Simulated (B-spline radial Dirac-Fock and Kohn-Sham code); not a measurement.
X-ray scattering factor of Np⁷⁰⁺

System: neptunium as Np⁷⁰⁺, [Ar] 3d5.

Level of theory: Dirac-Fock orbitals of the configuration average with a finite nucleus; a radial B-spline solver. f₀ is the Fourier transform of the spherical electron density, S the Waller-Hartree incoherent function, and s = sin θ/λ. The electron scattering factor follows from the Mott-Bethe formula f_e = 0.023934 Å⁻¹·(Z − f₀)/s².

```csv
s (Å⁻¹),f₀,S,f_e (Å)
0,23.000,0.000,–
0.05,22.994,0.005,670.206
0.06,22.992,0.008,465.437
0.07,22.989,0.010,341.968
0.09,22.982,0.017,206.891
0.11,22.973,0.026,138.515
0.13,22.962,0.036,99.189
0.16,22.942,0.054,65.498
0.2,22.910,0.084,41.938
0.25,22.860,0.132,26.860
0.3,22.798,0.189,18.669
0.38,22.678,0.302,11.656
0.46,22.530,0.439,7.971
0.57,22.283,0.667,5.209
0.7,21.932,0.991,3.471
0.86,21.415,1.461,2.317
1.06,20.654,2.144,1.541
1.3,19.602,3.068,1.039
1.6,18.139,4.321,0.700
1.96,16.274,5.870,0.478
2.41,13.967,7.736,0.326
2.97,11.404,9.801,0.221
3.65,8.995,11.860,0.151
```

f₀ starts at the number of electrons, 23, and has fallen to half at s ≈ 2.95 Å⁻¹. The sum of ⟨r²⟩ over the electrons is 0.3061 bohr². For an ion f_e diverges as s goes to zero, because of the net charge.

Values without a named source are computed, but for edge energies of neutral atoms, which are taken from tables.
